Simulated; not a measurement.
Relaxation of Cu(NCMe)(OtBu) (C6H12CuNO) with RKS PBE-D4/def2-SVP.

```sh
$ dft run in.yaml --threads 4 --pin off --events-out ev --progress --plain --max-ram 6963MiB
```

```yaml
crystal:
  periodic: [false, false, false]
  atoms:
    - {symbol: Cu, position_ang: [0.660880, 0.753410, 0.802590]}
    - {symbol: N, position_ang: [0.674070, 0.787570, 2.489650]}
    - {symbol: C, position_ang: [0.684670, 0.815760, 3.645320]}
    - {symbol: C, position_ang: [0.681380, 0.831120, 5.073550]}
    - {symbol: H, position_ang: [0.396740, 1.820140, 5.433100]}
    - {symbol: H, position_ang: [1.674750, 0.584670, 5.449280]}
    - {symbol: H, position_ang: [-0.033900, 0.096070, 5.443770]}
    - {symbol: O, position_ang: [0.597100, 0.664920, -0.895850]}
    - {symbol: C, position_ang: [-0.123960, -0.160510, -1.752060]}
    - {symbol: C, position_ang: [-1.637720, 0.004020, -1.519030]}
    - {symbol: C, position_ang: [0.210070, 0.240050, -3.199120]}
    - {symbol: C, position_ang: [0.260900, -1.636160, -1.534160]}
    - {symbol: H, position_ang: [-2.202280, -0.624580, -2.203010]}
    - {symbol: H, position_ang: [-1.887090, -0.271110, -0.494430]}
    - {symbol: H, position_ang: [-1.921280, 1.042540, -1.674080]}
    - {symbol: H, position_ang: [-0.055980, 1.281510, -3.359900]}
    - {symbol: H, position_ang: [-0.333560, -0.381840, -3.905770]}
    - {symbol: H, position_ang: [1.277500, 0.128950, -3.371210]}
    - {symbol: H, position_ang: [0.033060, -1.931730, -0.510360]}
    - {symbol: H, position_ang: [1.328570, -1.764210, -1.698520]}
    - {symbol: H, position_ang: [-0.283890, -2.280590, -2.219760]}
basis:
  gaussian: {orbitals: def2-SVP}
hamiltonian: {xc: pbe, dispersion: d4}
scf: {lower_state_search: "off"}
output: {orbitals: {seedname: orbitals}}
relax: {f_tol: 0.03, max_steps: 70}
```

It took 25 s on 4 threads of Arm Neoverse V1 on a shared host.

Positions (Å) and forces (eV/Å) at steps 1, 2, 3, 4, 5, 7, 8 of 8:

```xyz
21
step=1 energy=-54563.5420 eV
Cu    0.661    0.753    0.803   -0.172   -0.204   -0.452
N     0.674    0.788    2.490    0.167    0.181   -0.411
C     0.685    0.816    3.645   -0.016    0.004    1.710
C     0.681    0.831    5.074   -0.004   -0.011   -0.045
H     0.397    1.820    5.433   -0.160    0.557    0.329
H     1.675    0.585    5.449    0.555   -0.136    0.338
H    -0.034    0.096    5.444   -0.396   -0.405    0.338
O     0.597    0.665   -0.896    0.260    0.282   -1.583
C    -0.124   -0.161   -1.752   -0.150   -0.175   -0.056
C    -1.638    0.004   -1.519    0.701   -0.065   -0.110
C     0.210    0.240   -3.199   -0.156   -0.191    0.651
C     0.261   -1.636   -1.534   -0.164    0.681   -0.113
H    -2.202   -0.625   -2.203   -0.516   -0.409   -0.437
H    -1.887   -0.271   -0.494   -0.165   -0.187    0.642
H    -1.921    1.043   -1.674   -0.207    0.681   -0.085
H    -0.056    1.282   -3.360   -0.166    0.698   -0.129
H    -0.334   -0.382   -3.906   -0.332   -0.379   -0.567
H     1.278    0.129   -3.371    0.712   -0.062   -0.137
H     0.033   -1.932   -0.510   -0.157   -0.195    0.644
H     1.329   -1.764   -1.699    0.696   -0.104   -0.090
H    -0.284   -2.281   -2.220   -0.331   -0.562   -0.435
21
step=2 energy=-54563.7804 eV
Cu    0.647    0.738    0.799   -0.174   -0.203   -0.295
N     0.677    0.791    2.520    0.151    0.190    1.441
C     0.693    0.826    3.697   -0.038   -0.050   -0.399
C     0.695    0.847    5.141   -0.006   -0.008   -0.018
H     0.409    1.846    5.512   -0.044    0.161    0.095
H     1.698    0.600    5.529    0.160   -0.037    0.098
H    -0.025    0.107    5.532   -0.110   -0.112    0.097
O     0.590    0.657   -0.929    0.184    0.201   -0.968
C    -0.134   -0.172   -1.789   -0.105   -0.122    0.002
C    -1.649    0.000   -1.546    0.250   -0.031   -0.069
C     0.210    0.240   -3.234   -0.067   -0.080    0.225
C     0.259   -1.648   -1.561   -0.067    0.242   -0.068
H    -2.250   -0.620   -2.235   -0.160   -0.102   -0.110
H    -1.892   -0.289   -0.508   -0.056   -0.056    0.182
H    -1.930    1.058   -1.683   -0.057    0.183   -0.016
H    -0.055    1.299   -3.389   -0.041    0.194   -0.042
H    -0.329   -0.377   -3.973   -0.082   -0.094   -0.168
H     1.295    0.132   -3.401    0.197   -0.012   -0.043
H     0.018   -1.939   -0.524   -0.046   -0.065    0.183
H     1.345   -1.770   -1.708    0.187   -0.029   -0.017
H    -0.272   -2.327   -2.251   -0.078   -0.170   -0.110
21
step=3 energy=-54563.8609 eV
Cu    0.622    0.710    0.806   -0.139   -0.160   -0.142
N     0.675    0.790    2.576    0.086    0.106    0.512
C     0.699    0.834    3.753   -0.038   -0.047   -0.146
C     0.710    0.865    5.203    0.002    0.004    0.029
H     0.425    1.871    5.578    0.009   -0.024   -0.023
H     1.720    0.619    5.595   -0.024    0.008   -0.023
H    -0.011    0.125    5.612    0.021    0.021   -0.029
O     0.586    0.653   -0.961    0.127    0.143   -0.257
C    -0.141   -0.181   -1.821   -0.057   -0.064    0.070
C    -1.656   -0.005   -1.576   -0.009    0.003   -0.006
C     0.209    0.238   -3.264    0.003    0.003   -0.010
C     0.255   -1.655   -1.590    0.004   -0.008   -0.006
H    -2.281   -0.608   -2.270    0.028    0.015    0.019
H    -1.899   -0.308   -0.534   -0.002    0.007   -0.023
H    -1.931    1.064   -1.691    0.011   -0.032    0.002
H    -0.055    1.305   -3.416    0.007   -0.025    0.002
H    -0.324   -0.373   -4.024    0.011    0.013    0.029
H     1.301    0.133   -3.427   -0.026    0.003    0.002
H     0.000   -1.948   -0.548    0.007    0.000   -0.023
H     1.352   -1.771   -1.716   -0.033    0.006    0.002
H    -0.257   -2.357   -2.285    0.011    0.029    0.019
21
step=4 energy=-54563.8608 eV rejected
Cu    0.613    0.700    0.792   -0.014   -0.018   -0.037
N     0.677    0.793    2.568    0.004    0.011    0.436
C     0.695    0.828    3.744   -0.003   -0.004   -0.093
C     0.707    0.861    5.196    0.006    0.006   -0.025
H     0.423    1.867    5.570    0.003   -0.018   -0.026
H     1.717    0.616    5.588   -0.017    0.002   -0.025
H    -0.014    0.121    5.603    0.009    0.009   -0.013
O     0.617    0.688   -0.981   -0.112   -0.132   -0.072
C    -0.135   -0.173   -1.801    0.153    0.173   -0.140
C    -1.645   -0.002   -1.569   -0.043    0.055    0.067
C     0.200    0.227   -3.247   -0.015   -0.012   -0.122
C     0.257   -1.644   -1.584    0.060   -0.035    0.071
H    -2.242   -0.609   -2.282   -0.045    0.017    0.035
H    -1.914   -0.310   -0.536    0.000    0.002    0.017
H    -1.919    1.065   -1.692   -0.034   -0.002    0.009
H    -0.067    1.291   -3.406    0.007   -0.001   -0.028
H    -0.346   -0.399   -3.981    0.016    0.020   -0.089
H     1.290    0.119   -3.417   -0.003    0.006   -0.026
H     0.002   -1.962   -0.550    0.003   -0.003    0.017
H     1.351   -1.759   -1.718    0.002   -0.032    0.008
H    -0.264   -2.318   -2.296    0.023   -0.042    0.034
21
step=5 energy=-54563.8727 eV
Cu    0.605    0.690    0.799   -0.044   -0.051   -0.016
N     0.673    0.788    2.586    0.015    0.019    0.071
C     0.697    0.830    3.760   -0.016   -0.020   -0.023
C     0.711    0.865    5.210    0.004    0.005    0.003
H     0.426    1.872    5.580    0.003   -0.005    0.001
H     1.721    0.620    5.597   -0.005    0.003    0.002
H    -0.010    0.126    5.616    0.005    0.005    0.006
O     0.599    0.668   -0.980    0.034    0.039   -0.040
C    -0.139   -0.178   -1.823    0.020    0.023    0.044
C    -1.652   -0.003   -1.574   -0.017    0.006   -0.012
C     0.206    0.234   -3.268   -0.010   -0.012   -0.025
C     0.257   -1.651   -1.588    0.008   -0.016   -0.013
H    -2.273   -0.607   -2.269    0.000    0.001    0.005
H    -1.900   -0.307   -0.534    0.013    0.003    0.002
H    -1.929    1.064   -1.690    0.005   -0.001    0.000
H    -0.057    1.300   -3.421   -0.003   -0.008   -0.003
H    -0.329   -0.378   -4.023   -0.003   -0.004   -0.006
H     1.297    0.130   -3.431   -0.007   -0.004   -0.003
H     0.002   -1.948   -0.548    0.001    0.013    0.002
H     1.352   -1.768   -1.716   -0.002    0.004    0.001
H    -0.257   -2.349   -2.284    0.001    0.000    0.005
21
step=7 energy=-54563.8759 eV
Cu    0.590    0.675    0.789    0.007    0.007   -0.036
N     0.649    0.761    2.582   -0.007   -0.008    0.013
C     0.674    0.804    3.756    0.000    0.000   -0.001
C     0.702    0.855    5.205    0.000    0.000    0.002
H     0.422    1.866    5.566    0.001    0.000   -0.001
H     1.717    0.614    5.585    0.000    0.001   -0.001
H    -0.013    0.121    5.629   -0.001   -0.001    0.001
O     0.617    0.690   -0.997   -0.001   -0.001    0.008
C    -0.129   -0.166   -1.824    0.003    0.003    0.003
C    -1.639    0.013   -1.562    0.000   -0.002   -0.002
C     0.196    0.222   -3.282   -0.001   -0.001    0.002
C     0.270   -1.636   -1.576   -0.002    0.000   -0.002
H    -2.270   -0.603   -2.239   -0.001    0.001    0.006
H    -1.872   -0.274   -0.514   -0.002   -0.002   -0.001
H    -1.917    1.078   -1.692    0.001    0.003    0.000
H    -0.071    1.284   -3.452    0.002    0.001   -0.001
H    -0.350   -0.404   -4.017   -0.002   -0.002    0.004
H     1.284    0.114   -3.461    0.001    0.002    0.000
H     0.029   -1.915   -0.527   -0.001   -0.001   -0.001
H     1.363   -1.755   -1.715    0.003    0.001    0.000
H    -0.253   -2.344   -2.253    0.001   -0.001    0.006
21
step=8 energy=-54563.8761 eV
Cu    0.595    0.681    0.783    0.001    0.001   -0.011
N     0.648    0.760    2.578    0.000    0.000    0.009
C     0.672    0.801    3.752   -0.001   -0.001   -0.007
C     0.699    0.850    5.201    0.000    0.000   -0.001
H     0.419    1.861    5.562    0.000   -0.001   -0.001
H     1.713    0.609    5.581    0.000    0.000   -0.001
H    -0.017    0.116    5.624    0.000   -0.001    0.000
O     0.621    0.696   -1.003    0.001    0.002    0.008
C    -0.127   -0.164   -1.824   -0.003   -0.003    0.002
C    -1.637    0.016   -1.558    0.001    0.001    0.001
C     0.193    0.218   -3.283    0.000    0.000   -0.002
C     0.272   -1.632   -1.570    0.001    0.001    0.001
H    -2.270   -0.602   -2.230    0.000   -0.001    0.000
H    -1.867   -0.267   -0.508    0.000    0.000    0.001
H    -1.915    1.081   -1.691    0.001    0.000    0.001
H    -0.074    1.280   -3.457    0.000    0.000   -0.002
H    -0.355   -0.411   -4.015    0.000    0.000    0.001
H     1.281    0.111   -3.466    0.000    0.000   -0.002
H     0.035   -1.907   -0.520    0.000    0.000    0.001
H     1.366   -1.752   -1.713    0.000    0.001    0.001
H    -0.252   -2.344   -2.243    0.000    0.000    0.001
```

The relaxation made no stability test and no search for a lower SCF solution.
